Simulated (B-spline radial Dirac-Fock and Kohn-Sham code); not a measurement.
**K-shell conversion coefficients of U against transition energy**

Method: a Dirac-Hartree-Slater potential of the neutral atom with a Latter tail (no hole, which puts coefficients of high multipoles low close above an edge), finite nucleus with surface currents. Computed with an atomic code on a B-spline grid. Subshells within 1 keV of threshold and pair formation are left out.

```tsv
energy (keV)	E2	E3	E5	M1	M2	M5
117	0.181	0.0372	7.15e-05	11.4	52.1	0.668
159	0.208	0.326	0.884	4.73	18.8	91.0
200	0.154	0.328	1.64	2.48	8.79	82.8
213	0.139	0.311	1.69	2.07	7.15	73.1
372	0.0500	0.128	0.784	0.443	1.21	12.5
500	0.0288	0.0720	0.385	0.199	0.496	4.11
623	0.0194	0.0466	0.220	0.110	0.262	1.81
624	0.0193	0.0464	0.219	0.110	0.261	1.80
688	0.0162	0.0383	0.170	0.0847	0.198	1.25
690	0.0161	0.0381	0.169	0.0840	0.196	1.24
755	0.0138	0.0319	0.134	0.0662	0.152	0.897
1000	0.00839	0.0184	0.0658	0.0314	0.0708	0.337
1060	0.00758	0.0165	0.0570	0.0269	0.0606	0.277
1530	0.00398	0.00814	0.0237	0.0102	0.0234	0.0862
1780	0.00305	0.00610	0.0167	0.00679	0.0159	0.0550
2000	0.00248	0.00489	0.0128	0.00497	0.0119	0.0393
2110	0.00225	0.00441	0.0114	0.00430	0.0104	0.0338
```

Question: How fast do they fall between 1780 and 2110 keV?

Answer: As powers of the energy: E2 E^-1.78, E3 E^-1.90, E5 E^-2.24, M1 E^-2.69, M2 E^-2.50, M5 E^-2.86.
